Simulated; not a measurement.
Au4+, configuration [Xe] 4f14 5d7. All-electron calculation, scalar-relativistic Kohn-Sham, XLYP, spin-polarised, spherical densities, finite nucleus; open shells are filled with parallel spins first (spin-orbit coupling, left out, can overturn this in heavy ions); Fermi nuclear charge, rms radius 5.4371 fm. Program: a radial shooting solver on a logarithmic mesh with Libxc functionals.

Local quantities along the radius. ELF = 1/(1 + alpha^2) is the electron localisation function; alpha = (tau - tau_W)/tau_unif compares the Pauli kinetic energy density with that of the uniform gas (summed over spins); r v_xc is r times the local exchange-correlation potential of spin up (hartree bohr); s = |grad rho|/(2 (3 pi^2)^(1/3) rho^(4/3)) is the reduced gradient. tau is taken from the large components.

r (bohr)     ELF    alpha   r v_xc       s
0.0007313  1.000  0.02152  -0.1292   1.065
0.0009833  0.999  0.02272  -0.1444  0.9068
0.001322   0.999  0.02469  -0.1653  0.7885
0.001777   0.999  0.02783  -0.1929  0.7031
0.00239    0.999  0.03285  -0.2279  0.6452
0.003213   0.998  0.04112  -0.2705  0.6113
0.004319   0.997  0.05545  -0.3200  0.5995
0.005807   0.993  0.08214  -0.3743  0.6092
0.007808   0.982   0.1367  -0.4289  0.6406
0.01041    0.939   0.2548  -0.4761  0.6882
0.014      0.775   0.5382  -0.5125  0.7295
0.01882    0.460    1.083  -0.5374  0.6781
0.02531    0.335    1.410  -0.5746  0.4568
0.03403    0.514   0.9719  -0.6916  0.2866
0.04575    0.725   0.6161  -0.8333  0.3270
0.06151    0.677   0.6905  -0.9025  0.4506
0.08269    0.389    1.252  -0.9040  0.4350
0.1112     0.447    1.112   -1.018  0.2198
0.1483     0.706   0.6458   -1.209  0.2933
0.1994     0.545   0.9131   -1.184  0.4944
0.268      0.292    1.556   -1.119  0.2665
0.3604     0.659   0.7197   -1.417  0.2044
0.4845     0.662   0.7146   -1.424  0.4503
0.6514     0.351    1.360   -1.215  0.5744
0.8758     0.476    1.050   -1.219  0.4085
1.177      0.668   0.7053   -1.244  0.5711
1.583      0.482    1.036   -1.061  0.9657
2.111      0.176    2.160  -0.7761   1.760
2.839      0.024    6.438  -0.5625   4.018
3.817      0.001    34.69  -0.3987   13.10
5.131      0.000    477.9  -0.1147   66.99

On this mesh the ELF has minima near r = 0.025, 0.096, 0.27, 0.75 bohr, which separate the shells, and maxima near 0.053 (0.74), 0.15 (0.71), 0.42 (0.72), 1.2 (0.67).

Self-consistent cycle (total energy in hartree, residual of the potential): 1: -18965.34670, 2e+01; 2: -18997.40115, 1e+01; 3: -19005.52932, 1e+00; 4: -19005.44262, 1e+00; 5: -19005.60479, 8e-02; 6: -19005.61216, 4e-02; 7: -19005.61230, 3e-02; 8: -19005.61243, 3e-03; 9: -19005.61244, 6e-05; 10: -19005.61244, 2e-05; 11: -19005.61244, 1e-05; 12: -19005.61244, 2e-05; 13: -19005.61244, 4e-08; 14: -19005.61244, 2e-08.

Cost: the calculation behind this took 0.29 s on one thread (processor not recorded).
